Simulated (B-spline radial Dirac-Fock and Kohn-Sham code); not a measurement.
# X-ray emission lines of Md³⁶⁺

System: the Md³⁶⁺ ion, configuration [Kr] 4d10 4f14 5s2 5p3.

The computed values come from a radial atomic solver: Dirac-Fock ΔSCF + Breit + QED. A line energy is the difference of two single-hole energies; the list is a selection of electric-dipole transitions between resolved j subshells. Correlation and solid-state effects are left out.

| line | energy (eV) | wavelength (Å) |
| --- | --- | --- |
| Kβ2' (K-N3) | 144188.6 | 0.085987 |
| Kβ1 (K-M3) | 140001.4 | 0.088559 |
| Kβ3 (K-M2) | 138549.4 | 0.089487 |
| Kα1 (K-L3) | 124178.3 | 0.099844 |
| Kα2 (K-L2) | 118093.1 | 0.10499 |
| Lγ3 (L1-N3) | 27053.2 | 0.45830 |
| Lγ1 (L2-N4) | 26413.0 | 0.46941 |
| Lγ5 (L2-N1) | 25483.5 | 0.48653 |
| Lβ3 (L1-M3) | 22866.0 | 0.54222 |
| Lβ1 (L2-M4) | 22573.2 | 0.54925 |
| Lβ4 (L1-M2) | 21413.9 | 0.57899 |
| Lβ7 (L3-O1) | 21070.5 | 0.58843 |
| Lβ2 (L3-N5) | 20401.0 | 0.60774 |
| Lβ15 (L3-N4) | 20327.9 | 0.60992 |
| Lη (L2-M1) | 20020.0 | 0.61930 |
| Lβ6 (L3-N1) | 19398.4 | 0.63915 |
| Lα1 (L3-M5) | 16762.5 | 0.73965 |
| Lα2 (L3-M4) | 16488.1 | 0.75196 |
| Lℓ (L3-M1) | 13934.8 | 0.88974 |
| Mγ (M3-N5) | 4577.8 | 2.7084 |
| Mβ (M4-N6) | 4327.4 | 2.8651 |
| Mα1 (M5-N7) | 4073.3 | 3.0438 |
| Mα2 (M5-N6) | 4053.1 | 3.0590 |
| Mζ1 (M5-N3) | 3247.9 | 3.8174 |
